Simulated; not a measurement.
Problem. The mean radii <r> (bohr) of the occupied orbitals of an atom or ion are listed with their occupations. Calculated with a radial shooting solver on a logarithmic mesh with Libxc functionals: scalar-relativistic Kohn-Sham, SCAN, spin-polarised, spherical densities, finite nucleus; meta-GGA in the generalised Kohn-Sham scheme; Fermi nuclear charge, rms radius of each element as measured or else 0.836 A^(1/3) + 0.57 fm.

orbital  occ.      <r>
1s up       1  0.01142
1s down     1  0.01142
2s up       1  0.04782
2s down     1  0.04782
2p up       3  0.04623
2p down     3  0.04623
3s up       1   0.1222
3s down     1   0.1223
3p up       3   0.1283
3p down     3   0.1283
3d up       5   0.1170
3d down     5   0.1170
4s up       1   0.2432
4s down     1   0.2431
4p up       3   0.2582
4p down     1   0.2582

Name the element and its charge. Open shells, if any, are filled with parallel spins first.

Solution. Z = 103, lawrencium, charge +69: Lr69+ in [Ar] 3d10 4s2 4p4. The 1s radius gives Z: for a bare nucleus <r> = (2 gamma + 1)/(2Z) with gamma = sqrt(1 - (Z/c)^2), 0.01126 bohr for Z = 103, and screening makes it slightly larger (0.01142 here). The occupations add up to 34, and the charge is Z minus that.

The calculation behind this took 0.21 s (wall time) on one thread (processor not recorded).
